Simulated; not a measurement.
Reactions of CH$_{9}$BSi$_{2}$, SMILES `B[SiH](C)[SiH3]`.

Computed with an electronic-structure code on PBE0-D4/def2-TZVP structures; ΔE is electronic, products minus reactants. CCSD(T)/CBS adds triple-zeta CCSD(T) − MP2 to the extrapolated MP2 energy (def2 sets, frozen cores). This one scheme is used for every species. Functionals use def2-TZVPP. def2 core potentials past Kr. For Br, Sn outer-core shells are correlated without core-valence functions, which leaves a few kJ/mol of doubt a bond. Scalar relativity is left out up to krypton. Each species was taken in one conformer, which may not be the lowest.

```
                                                                         reaction  PBE-D4 (kJ/mol)
                    `B[SiH](C)[SiH3]` + `CB(O)CO` → `B[SiH](O)[SiH3]` + `CB(C)CO`               56
`B[SiH](C)[SiH3]` + `F[SiH](Cl)C[SiH3]` → `BC[SiH](F)Cl` + `C[SiH]([SiH3])[SiH3]`              -42
                                `B[SiH](C)[SiH3]` + H–F → `C[SiH](F)[SiH3]` + BH₃             -117
                       `B[SiH](C)[SiH3]` + `CB(O)S` → `CB(S)O[SiH3]` + `B[SiH2]C`              -46
  `B[SiH](C)[SiH3]` + `[OH][Zn][O][SiH3]` → `[SiH3][O][Zn][O][SiH3]` + `B[SiH2]C`              -62
                `B[SiH](C)[SiH3]` + `C[SiH2]BO` → `C[SiH](O)[SiH3]` + `BB[SiH2]C`               31
        `B[SiH](C)[SiH3]` + `FC1=N[SiH]1F` → `B[Si](C)(F)[SiH3]` + `FC1=N[SiH2]1`               13
                    `B[SiH](C)[SiH3]` + `CSC(C)C` → `CC(C)S[SiH3]` + `B[SiH](C)C`              -76
            `B[SiH](C)[SiH3]` + `SC[O][SnH3]` → `B[SiH](C)S` + `[SiH3]C[O][SnH3]`              -41
                                `B[SiH](C)[SiH3]` + HBr → `[SiH3]Br` + `B[SiH2]C`              -61
```

(1) Give the CCSD(T)/CBS values in the same order. (An estimate is asked.)

Largest T1 diagnostic: 0.016, for `[OH][Zn][O][SiH3]`.

## Answers

(1) The calculation gave: 50, -37, -139, -76, -98, 26, 13, -93, -63, -83 kJ/mol.

Wall-clock times of runs on species here (2 to 15 atoms): PBE-D4/def2-TZVPP single point (29 runs), 0.2 to 7.5 s each on 2 to 4 threads, plus one NVIDIA H100 GPU for 2 of the runs; CCSD(T)/def2-TZVPP single point (27 runs), 0.25 s to 17 min each on 2 to 4 threads, plus one NVIDIA H100 GPU for one of the runs. They ran on various AMD EPYC, Arm Neoverse and Intel Xeon processors (where recorded). Some hosts and some GPUs were shared, so the times are rough. The program was a development build.
